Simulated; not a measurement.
Program: an electronic-structure code. Geometries: PBE0-D4/def2-TZVP. ΔE: electronic, gas phase. CCSD(T)/CBS adds triple-zeta CCSD(T) − MP2 to the extrapolated MP2 energy (def2 sets, frozen cores). This one scheme is used for every species. Functionals use def2-TZVPP. B3LYP here is the variant with VWN-RPA as its local correlation; programs differ in this. Scalar relativity is left out up to krypton. One conformer a species, not always the lowest.

`O[SiH2][CH2][ZnH]` + H₂ → silanol + `[CH3][ZnH]`  (hydrogenolysis of the Si–C bond)

`O[SiH2][CH2][ZnH]`:

```xyz
10

O    -1.359   -0.386    0.632
Si   -0.505    0.949    0.086
C     1.069    0.201   -0.488
Zn    0.796   -1.712   -0.101
H    -2.240   -0.275    0.993
H    -1.298    1.618   -0.985
H    -0.354    1.914    1.213
H     1.244    0.347   -1.556
H     1.940    0.575    0.056
H     0.708   -3.231    0.151
```

H₂:

Cartesian coordinates in Å:
```
H 0.094 0.089 -0.350
H -0.094 -0.089 0.350
```

`O[SiH3]`:

```xyz
6

O     0.986   -0.130   -0.808
Si   -0.277    0.203    0.196
H     1.274   -1.041   -0.879
H    -1.513   -0.518   -0.218
H    -0.494    1.664    0.105
H     0.024   -0.178    1.604
```

`[CH3][ZnH]`:

Cartesian coordinates in Å:
```
C -0.122 -0.037 -0.697
Zn 0.213 0.065 1.213
H 0.146 -1.021 -1.090
H -1.178 0.136 -0.920
H 0.462 0.711 -1.239
H 0.479 0.147 2.732
```

Q: Is it downhill or uphill in electronic energy at CCSD(T)/CBS, and by how much? (Best estimate.)

A: The calculation gave: Uphill: ΔE = +0.11 eV.

Q: What do these levels give: r2SCAN-D4, B3LYP-D4, ωB97X-V, MP2/def2-TZVPP, CCSD/def2-TZVPP, MP2/def2-QZVPP? (An estimate is asked.)

A: The calculation gave: r2SCAN-D4 0.14, B3LYP-D4 0.05, ωB97X-V 0.07, MP2/def2-TZVPP 0.13, CCSD/def2-TZVPP 0.03, MP2/def2-QZVPP 0.14 eV.

Largest T1 diagnostic among the species: 0.014.

The D4 term adds +0.14 eV with B3LYP and +0.07 eV with PBE0; it sums over pairs of atoms, weighted by their polarisabilities, and B3LYP, whose exchange is more repulsive, gets the larger term. In def2-TZVPP, CCSD(T) changes the Hartree–Fock value by +0.27 eV (the triples alone add +0.05 eV) and MP2 changes it by +0.32 eV.

Wall-clock times of runs on species here (2 to 10 atoms): CCSD(T)/def2-QZVPP single point, 0.15 s on 2 threads; B3LYP-D4/def2-TZVPP single point (4 runs), 0.1 to 6.5 s each on 2 to 4 threads; r2SCAN-D4/def2-TZVPP single point (4 runs), 0.2 to 6.5 s each on 2 to 4 threads; CCSD(T)/def2-TZVPP single point (2 runs), 0.1 to 5.5 s each on 2 threads; MP2/def2-QZVPP single point, 4.3 s on 2 threads; PBE0-D4/def2-TZVP vibrational analysis (3 runs), 0.15 to 22 s each on 2 to 4 threads. They ran on Arm Neoverse V1 or Arm Neoverse V2 (where recorded). Some hosts were shared with other jobs. The program was a development build.
